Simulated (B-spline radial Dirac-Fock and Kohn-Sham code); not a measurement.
**Elastic scattering of 720 eV electrons by the free nobelium atom**

The computed values come from a B-spline atomic structure program: relativistic (Dirac) partial waves in the static field of the Dirac-Fock atom with Furness-McCarthy exchange, without polarisation or absorption potentials.

| θ (°) | dσ/dΩ (Å²/sr) | Sherman function |
| --- | --- | --- |
| 5 | 23.9 | 0.000 |
| 10 | 6.03 | 0.004 |
| 15 | 2.12 | 0.015 |
| 20 | 1.01 | 0.022 |
| 25 | 0.580 | 0.011 |
| 30 | 0.318 | -0.029 |
| 35 | 0.148 | -0.115 |
| 40 | 0.0822 | -0.174 |
| 45 | 0.101 | -0.032 |
| 50 | 0.151 | 0.075 |
| 55 | 0.180 | 0.131 |
| 60 | 0.161 | 0.181 |
| 65 | 0.103 | 0.255 |
| 70 | 0.0393 | 0.423 |
| 75 | 0.00394 | 0.954 |
| 80 | 0.0133 | -0.627 |
| 85 | 0.0580 | -0.283 |
| 90 | 0.110 | -0.175 |
| 95 | 0.140 | -0.125 |
| 100 | 0.132 | -0.099 |
| 105 | 0.0911 | -0.089 |
| 110 | 0.0412 | -0.112 |
| 115 | 0.00838 | -0.392 |
| 120 | 0.00768 | -0.492 |
| 125 | 0.0351 | -0.147 |
| 130 | 0.0706 | -0.089 |
| 135 | 0.0903 | -0.072 |
| 140 | 0.0805 | -0.069 |
| 145 | 0.0468 | -0.082 |
| 150 | 0.0115 | -0.162 |
| 155 | 0.00269 | -0.079 |
| 160 | 0.0389 | 0.021 |
| 165 | 0.118 | 0.010 |
| 170 | 0.215 | 0.005 |
| 175 | 0.295 | 0.002 |

The total elastic cross section is 3.61 Å², the first transport cross section 0.924 Å² and the second, weighted with (3/2) sin²θ, 1.13 Å². The mean deflection is ⟨1 − cos θ⟩ = 0.256, and 12 % of the collisions scatter beyond 90°.

On this grid of angles the cross section has minima near 40°, 75°, 120°, 155°, from interference among the few low partial waves with large phase shifts.
